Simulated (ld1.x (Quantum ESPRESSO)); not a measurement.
# Which change was made? (Po, TM)

- Element: polonium
- Generator: ld1.x (Quantum ESPRESSO) 7.5
- Type: norm-conserving Troullier–Martins (Kleinman–Bylander form)
- Functional: PBEsol
- Relativity: fully relativistic
- Frozen core: [Xe] 4f14 5d10
- Valence charge: 6
- Reference configuration: 6s2 6p3 (charge +1)
- Partial waves: 6s (bound): rc 1.70 bohr; 6p (bound): rc 1.85 bohr
- Local potential: all-electron potential smoothed inside 1.55 bohr (lloc = -2)
- Core correction: none

Open shells are filled in proportion to 2j + 1 (rel_dist='average').

Cutoffs, loose and tight: the cutoffs (Ry, on a coarse ladder) from which the occupation-weighted sum of valence levels, in a spherical-Bessel basis at the reference potential, stays within 10 and 1 mRy of its value at 400 Ry. They do not see the model core or the augmentation charge, which bear on the density cutoff. Test errors are all-electron minus pseudo excitation energies from the reference, over the configurations 6s2 6p4; 6s2 6p2; 6s2 6p1; 6s0 6p6; 6s1 6p4; 6s2 6p0; 6s1 6p5; variants that change the core or the reference have their own tests. The largest error is taken over the tests solved by every variant that gives reliable tests at all, those not shown here included: 6s0 6p6; 6s1 6p4; 6s1 6p5.

The base gives: outcome: generated; cutoff, loose: 35 Ry; cutoff, tight: 70 Ry; bound ghosts: s, d; largest test error (meV): +197.

Problem. After one change the result is: outcome: generated; cutoff, loose: 160 Ry; cutoff, tight: 260 Ry; bound ghosts: p3/2, s, d; largest test error (meV): +363. Which change was it?
A. wave 6p (bound): rc 1.85 bohr becomes 6p (bound): rc 2.46 bohr
B. wave 6p (bound): rc 1.85 bohr becomes 6p (bound): rc 1.24 bohr
C. wave 6p (bound): rc 1.85 bohr becomes 6p (bound): rc 1.50 bohr

Solution. C. The others give: wave 6p (bound): rc 1.85 bohr becomes 6p (bound): rc 1.24 bohr → outcome: failed: run_pseudo: Errors in PS-KS equation | wave 6p (bound): rc 1.85 bohr becomes 6p (bound): rc 2.46 bohr → outcome: generated; cutoff, loose: 30 Ry; cutoff, tight: 60 Ry; bound ghosts: s, d; largest test error (meV): +581.

Time and hardware: 4 timed runs behind this (1 unconverged or failed) lasted 0.7 to 4.6 s of wall time each, on one thread (processor not recorded).
